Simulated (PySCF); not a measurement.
**C₆ coefficients of unlike pairs at PBE0**

Calculated with PySCF 2.14 from the dipole response of each species, C₆(A,B) = (3/π) ∫ α_A(iu) α_B(iu) du, in atomic units, from isotropic polarisabilities. For ions this is the dispersion term alone; charge-induced terms of lower order in 1/R come first.

```
species                configuration                                        basis      relativity  α (bohr³)  C₆ (like pair)
    Mo⁺                [Kr] 4d5 (6S)                  aug-cc-pVTZ-DK (9s8p6d3f2g)   spin-free X2C      20.40           132.6
    Zn⁺           [Ar] 3d10 4s1 (2S)                  aug-cc-pVTZ-DK (8s7p5d3f2g)   spin-free X2C      18.00           74.03
     Ar                    [Ar] (1S)                     dyall-acv3z (19s12p6d4f)            none      11.01           64.67
   Rn²⁺  [Xe] 4f14 5d10 6s2 6p4 (3P)  aug-cc-pV5Z-PP with ECP60MDF (8s8p6d4f3g2h)  core potential      15.32           129.8
```

(1) Estimate C₆ for Ar with Zn⁺.

No spin-orbit coupling is included, so Rn²⁺, close to jj coupling, stand for model states.

The other pairs:

```
     pair     C₆
Rn²⁺, Zn⁺  92.49
  Ar, Mo⁺  91.41
 Rn²⁺, Ar  91.42
 Zn⁺, Mo⁺  97.63
Rn²⁺, Mo⁺  129.2
```

Results:

(1) The integral gives 65.51. The combination rule 2 C_A C_B / (C_A α_B/α_A + C_B α_A/α_B) gives 63.42 and the geometric mean 69.19.
